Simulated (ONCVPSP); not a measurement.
# americium: one change to an ONCV potential, before and after

ONCVPSP 4.0.1 input, shortened (lines: element, Z, core and valence counts, functional; n l f; lmax; l rc ep ncon nbas qcut; lloc lpopt rc5 dvloc0; l nproj debl; icmod fcfact rcfact), revPBE, scalar-relativistic:

```
  Am 95.00   13    5  -102130      upf
    1    0    2.00
    2    0    2.00
    2    1    6.00
    3    0    2.00
    3    1    6.00
    3    2   10.00
    4    0    2.00
    4    1    6.00
    4    2   10.00
    4    3   14.00
    5    0    2.00
    5    1    6.00
    5    2   10.00
    5    3    7.00
    6    0    2.00
    6    1    6.00
    7    0    1.00
    7    1    1.00
    3
    0    2.25    0.00    3    7    4.30
    1    2.80    0.00    4    8    4.70
    2    2.10    0.04    3    8    5.40
    3    1.55    0.00    5   10   10.80
    3    5    1.55    0.00
    0    2    1.90
    1    2    1.10
    2    1    3.40
    3    0    3.80
    3    1.75    1.60
```

In the d channel the program set the typed energies aside and used 0.050 Ha.

Change: all radii but the core radius scaled by about 0.83 (s 1.88, p 2.34, d 1.74, f 1.30 bohr).

Cutoffs: the cutoffs (Ha) at which the residual kinetic energy of the hardest occupied pseudo-wave falls to 1 and 0.1 mHa per electron; they do not see the model core or the augmentation charge, which bear on the density cutoff. Errors are all-electron minus pseudo energies relative to the spin-unpolarised reference configuration.

Task: How do hardness, ghosts and transferability respond?

Result: The potential gets harder (48 Ha and 54 Ha → 55 Ha and 126 Ha); both files keep a bound ghost (d, p, s); of the 4 tests that both files solve, the error grows in 0 and shrinks in 1 by more than 15 % and 0.3 meV (median size 6.3 → 6.7 meV). A smaller radius makes the pseudo-wave follow the all-electron one further in, where it bends more sharply, so more plane waves are needed.

```tsv
quantity	base	changed
cutoff, loose	48 Ha	55 Ha
cutoff, tight	54 Ha	126 Ha
loose cutoff by channel	s 6.7 Ha, p 5.5 Ha, f 48 Ha	s 12 Ha, p 6.7 Ha, f 55 Ha
bound ghosts	s, p, d	s, p, d
GHOST(+) flags under 300 eV	none	none
error for 5f7 6s2 6p6 7s2 7p0, meV [ΔE -3.02 eV]	+1.9	+1.9
error for 5f7 6s2 6p6 7s1 7p0, meV [ΔE 3.28 eV]	-2.5	-2.4
error for 5f7 6s2 6p6 7s0 7p0, meV [ΔE 15.02 eV]	-10	-11
error for 5f7 6s2 6p6 6d1 7s0 7p0, meV [ΔE 5.62 eV]	-49	-17
rms error of d²Exc/dni dnj with the model core, mHa	1.80	1.72
```

 A true bound ghost makes a file unfit for plane-wave use even where its test errors are small: the radial tests pick states by their node count and pass the ghost by.

Cost: of two timed runs behind this, the shorter needed 7.8 s of wall time and the longer 8.2 s, on one thread (processor not recorded).
